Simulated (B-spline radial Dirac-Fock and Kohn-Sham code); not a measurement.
# Atomic SCF run for Db

ΔSCF core binding energies without Breit or QED terms, calculated with a B-spline atomic structure program. Keys: rel is the Hamiltonian (dirac, or spin-free x2c and nr, where L3 and M5 stand for the whole 2p and 3d shells), method is hf or an exchange,correlation pair (spin-unpolarised, also for the hole states), nuc the nuclear model, radius_factor scales its radius, rmax is the box in bohr, h the logarithmic mesh step, order the B-spline order, points the quadrature points per cell, c_factor scales the speed of light, and damp, ndamp, maxit and tol steer the iteration. The run stops when the commutator error falls below 10·tol·max(1, Z/10), or the numerical noise floor, and the energy has settled to about 1e-8 Ha; the virial ratio is −V/T.

Input (task.json):

```json
{"items": [{"Z": 105, "q": 0, "cfg": [[1, 0, 2], [2, 0, 2], [2, 1, 6], [3, 0, 2], [3, 1, 6], [3, 2, 10], [4, 0, 2], [4, 1, 6], [4, 2, 10], [4, 3, 14], [5, 0, 2], [5, 1, 6], [5, 2, 10], [5, 3, 14], [6, 0, 2], [6, 1, 6], [6, 2, 3], [7, 0, 2]], "A": 268, "rrms": 5.9599, "do": "settings", "holes": ["K", "L3", "M5"],
  "settings": [{"rel": "dirac", "method": "hf", "nuc": "fermi", "radius_factor": 0.5, "rmax": 45.0, "h": 0.3, "order": 8, "points": 10, "c_factor": 1.0, "maxit": 60, "damp": 0.5, "ndamp": 3, "tol": 1e-08}]}]}
```

Command: `python xray2_run.py task.json out`

Ground-state iterations:

```
iter   energy (Ha)        error
   1   -39735.88391724  6.32e+00
   2   -39739.50373315  4.40e-01
   3   -39741.06598194  1.30e-01
   4   -39741.09962282  5.80e-02
   5   -39741.10236766  1.06e-02
   6   -39741.10265276  2.34e-03
   7   -39741.10269189  8.12e-04
   8   -39741.10270292  5.02e-05
   9   -39741.10270305  3.44e-05
  10   -39741.10270308  5.08e-06
  11   -39741.10270308  1.22e-06
  12   -39741.10270308  1.38e-07
```

The ground state converged in 12 iterations, with total energy -39741.10270 Ha, virial ratio 1.74335 and highest orbital energy -6.07 eV. ΔSCF binding energies: K (1s) 162350.4 eV, L3 (2p3/2) 23485.1 eV, M5 (3d5/2) 5168.3 eV.
